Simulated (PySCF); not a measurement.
C₅H₃F₃N₂O.
Numbering: `[H]/[N:1]=[CH:2]/[c:3]1[cH:4][n:5][o:6][c:7]1[C:8]([F:9])([F:10])[F:11]` (hydrogens: H12 on N1; H13 on C2; H14 on C4)

Structure used (PBE0-D3(BJ)/def2-SVP), in Å, numbered top down from 1:
```
atom  x, y, z in Å
N1     1.6107   -1.4786    0.3436
C2     1.6594   -0.2381    0.0808
C3     0.4463    0.5563   -0.1001
C4     0.3539    1.9548   -0.3602
N5    -0.8845    2.3542   -0.4594
O6    -1.6479    1.2451   -0.2718
C7    -0.8745    0.1862   -0.0622
C8    -1.5758   -1.1300    0.1660
F9    -1.1905   -2.0334   -0.7246
F10   -1.3203   -1.5987    1.3815
F11   -2.8911   -0.9704    0.0509
H12    2.5520   -1.8670    0.4365
H13    2.5990    0.3350   -0.0287
H14    1.1621    2.6776   -0.4756
```

Linear response at PBE0/def2-SVPD (PySCF, frozen core in the response, non-relativistic).

Static isotropic polarisability: 76.54 au (11.34 Å³), principal values 49.7, 84.6, 95.4 au.

What is the polarisability at 1064 nm and at the sodium D line?

77.29 au at 1064 nm (+1.0 %), 79.11 au at 589.3 nm (+3.3 %). The rise at 589.3 nm is 3.45 times that at 1064 nm; a pure ω² law gives 3.26. The lowest singlet lies at 273 nm, shorter than both wavelengths.

What is the isotropic C6 coefficient between two such molecules, C6 = (3/π)∫α(iω)² dω?

2632 au (Eh·bohr⁶) by a ten-point quadrature over imaginary frequencies, which is 1570 eV·Å⁶ or 152 J·nm⁶/mol.

Which effective excitation energy ω̄ makes London's formula C6 = (3/4)α²ω̄ exact here?

ω̄ = 4·C6/(3α²) = 0.599 Eh = 16.3 eV. A one-pole form α(ω) = α/(1 − ω²/ω̄²) fitted to the 1064 nm value gives 11.9 eV.

The lowest 6 singlets have (eV, f): 4.55, 0.001; 5.54, 0.151; 5.96, 0.001; 6.10, 0.007; 6.40, 0.000; 6.89, 0.387. What share of the static polarisability do they carry in the sum over states α = Σ f/ω²?

9.88 au, 12.9 % of α; the largest term, 6.04 au, is that of the state at 6.89 eV. Their oscillator strengths add up to 0.55. Higher states carry the rest.

What molar refraction at the D line follows from R = (4π/3)·N_A·α′, with α′ the polarisability volume?

α′ = 11.72 Å³ gives R = 29.57 cm³/mol, for isolated, non-vibrating species.

What three-body coefficient follows from the one-pole estimate C9 = (3/4)·α·C6?

151000 au. This is an estimate from the two numbers above, not a computed integral.

What n − 1 at the D line would an ideal gas of it have at 273.15 K and 1 atm (2.6868 × 10¹⁹ cm⁻³), by n − 1 = 2π·N·α′?

19.79 × 10⁻⁴, a formal value whether or not that pressure can be reached.

What does −C6/R⁶ come to at R = 10 Å between centres?

-150 J/mol. This is the leading, orientation-averaged term; C8 and higher terms are left out.

How anisotropic is the static polarisability, by Δα² = ½[(α1 − α2)² + (α2 − α3)² + (α3 − α1)²]?

Δα = 41.3 au, or 0.54 of the isotropic value.

One conformer stands for the species.

Cost: the TDDFT PBE0/def2-SVPD run behind this (14 atoms in its input) took 80 s on one thread (processor not recorded).
